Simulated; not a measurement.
Reactions of Br₂FHSi (`F[SiH](Br)Br`).

Program: an electronic-structure code. Geometries: PBE0-D4/def2-TZVP. ΔE: electronic, gas phase. CBS: MP2 limit from def2 TZ/QZ plus the TZ coupled-cluster correction, frozen cores. This one scheme is used for every species, atoms too. For atomizations the MP2-based limit and the directly extrapolated one differ by several kJ/mol either way, and by 10 to 25 for some Ge, Se and Sn compounds, so smaller differences from it don't rank the levels. Functionals use def2-TZVPP. B3LYP here is the variant with VWN-RPA as its local correlation; programs differ in this. Open shells (•) are unrestricted, without spin–orbit coupling. Spin–orbit coupling would lower the free atoms: a little for F, Si; clearly for Br. Bonds to Br are less sure, by a few kJ/mol each and by 10 to 20 or more in all where they break to atoms, as the def2 sets lack core-valence functions. Scalar relativity is left out up to krypton. One conformer a species, not always the lowest.

```csv
reaction,CCSD(T)/CBS(def2) (kcal/mol)
`F[SiH](Br)Br` + `O=CO` → `O=CO[SiH](F)Br` + HBr,0.5
`F[SiH](Br)Br` + CH₃NH₂ → `CN[SiH](F)Br` + HBr,3.9
`F[SiH](Br)Br` + `C=C[SiH](F)C=C` → 2 `C=C[SiH](F)Br`,-3.5
`F[SiH](Br)Br` + H–F → `F[SiH](F)Br` + HBr,?
`F[SiH](Br)Br` + CH₄ → `C[SiH](Br)Br` + H–F,?
`F[SiH](Br)Br` + HBr → `Br[SiH](Br)Br` + H–F,10.7
`F[SiH](Br)Br` + SiH₄ → `[SiH3][SiH](Br)Br` + H–F,31.4
`F[SiH](Br)Br` → Br₂ + `F[SiH]`,117.5
`F[SiH](Br)Br` + HCl → `Cl[SiH](Br)Br` + H–F,?
`F[SiH](Br)Br` → 2 Br• + F• + H• + Si•,392.0
```

Fill in the missing values. (An estimate is asked.)

The program gave: `F[SiH](Br)Br` + H–F → `F[SiH](F)Br` + HBr: -12.6 kcal/mol; `F[SiH](Br)Br` + CH₄ → `C[SiH](Br)Br` + H–F: +30.5 kcal/mol; `F[SiH](Br)Br` + HCl → `Cl[SiH](Br)Br` + H–F: +10.0 kcal/mol.

Largest T1 diagnostic: 0.016, for `O=CO`.

Wall times of runs on species here (2 to 13 atoms): PBE0-D4/def2-TZVPP single point (19 runs), 0.15 to 7 s each on 2 to 4 threads; PBE0-D4/def2-TZVP vibrational analysis (17 runs), 1.2 s to 4.1 min each on 2 to 4 threads, plus one NVIDIA H100 GPU for one of the runs. They ran on various AMD EPYC, Arm Neoverse and Intel Xeon processors (where recorded). Some hosts and some GPUs were shared, so the times are rough. The program was a development build.
